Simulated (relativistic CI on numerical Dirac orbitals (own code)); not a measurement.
Energy levels of Ra II

These numbers are calculated, not measured: Dirac-Coulomb-Breit CI, separate exchange-only KLI orbitals for each configuration, QED by a radiative potential, valence Slater integrals scaled by 0.85, P86 correlation energy added to each configuration (own radial code, finite nucleus).

Configuration list (outside the closed core [Rn]): 7s, 6d, 7p, 8s, 7d, 5f, 8p, 9s, 7f, 8d, 9p, 6f, 10s, 9d, 5g. Levels of other configurations are missing.

The lowest level is 7s ²S1/2, with 100 % of that term; Hund's rules for 7s give ²S with J = 1/2, in agreement.

| No. | Configuration | Term | J | E (cm⁻¹) | % | Next component (%) | Landé g |
| --- | --- | --- | --- | --- | --- | --- | --- |
| 1 | 7s | ²S | 1/2 | 0.0 | 100 |  | 2.002 |
| 2 | 6d | ²D | 3/2 | 11831.4 | 100 |  | 0.799 |
| 3 | 6d | ²D | 5/2 | 12533.3 | 100 |  | 1.200 |
| 4 | 7p | ²P° | 1/2 | 20428.3 | 100 |  | 0.666 |
| 5 | 7p | ²P° | 3/2 | 24341.4 | 100 |  | 1.334 |
| 6 | 8s | ²S | 1/2 | 41269.2 | 100 |  | 2.002 |
| 7 | 7d | ²D | 3/2 | 46291.5 | 100 |  | 0.800 |
| 8 | 7d | ²D | 5/2 | 46666.9 | 100 |  | 1.200 |
| 9 | 8p | ²P° | 1/2 | 48791.8 | 100 |  | 0.666 |
| 10 | 5f | ²F° | 7/2 | 49827.2 | 100 |  | 1.143 |
| 11 | 5f | ²F° | 5/2 | 49870.0 | 97 | 2 6f ²F° | 0.857 |
| 12 | 8p | ²P° | 3/2 | 50232.1 | 100 |  | 1.334 |
| 13 | 9s | ²S | 1/2 | 56944.7 | 100 |  | 2.002 |
| 14 | 8d | ²D | 3/2 | 59462.2 | 100 |  | 0.800 |
| 15 | 8d | ²D | 5/2 | 59680.5 | 100 |  | 1.200 |
| 16 | 6f | ²F° | 7/2 | 60015.3 | 96 | 4 7f ²F° | 1.143 |
| 17 | 9p | ²P° | 1/2 | 60611.7 | 100 |  | 0.666 |
| 18 | 6f | ²F° | 5/2 | 60704.0 | 97 | 2 5f ²F° | 0.857 |
| 19 | 9p | ²P° | 3/2 | 61299.7 | 100 |  | 1.334 |
| 20 | 5g | ²G | 9/2 | 63223.9 | 100 |  | 1.111 |
| 21 | 5g | ²G | 7/2 | 63224.4 | 100 |  | 0.889 |
| 22 | 10s | ²S | 1/2 | 64800.9 | 100 |  | 2.002 |
| 23 | 7f | ²F° | 7/2 | 66116.2 | 96 | 4 6f ²F° | 1.143 |
| 24 | 9d | ²D | 3/2 | 66253.0 | 100 |  | 0.800 |
| 25 | 9d | ²D | 5/2 | 66378.2 | 100 |  | 1.200 |
| 26 | 7f | ²F° | 5/2 | 66430.8 | 98 | 1 6f ²F° | 0.857 |

Energies count from the lowest computed level; ° marks odd parity.

The mean weight of the leading LS term, summed over parents, in these 26 levels is 99 %, and that of the leading jj configuration (from the same eigenvectors) 99 %.

For a near-neutral ion this model can misplace configurations by up to about 10,000 cm⁻¹ (more where the count of f electrons changes) and terms by 10 to 25 % of their spread. Rates follow the energies as ν³ (E1, M1) or ν⁵ (E2), so they and the lifetimes can be off by large factors. The fine structure of a lone outer electron comes out too small, for d and f at times inverted, and misplaced configurations move strength between like terms. 12 of the 12 excited levels that our extract of the measured tables holds in this range could be paired (the sources list more); they are missed by 1587 cm⁻¹ on average and 2574 at most, and levels without a partner can miss by more.

The run behind this took 2.4 s of wall time on one thread (processor not recorded).
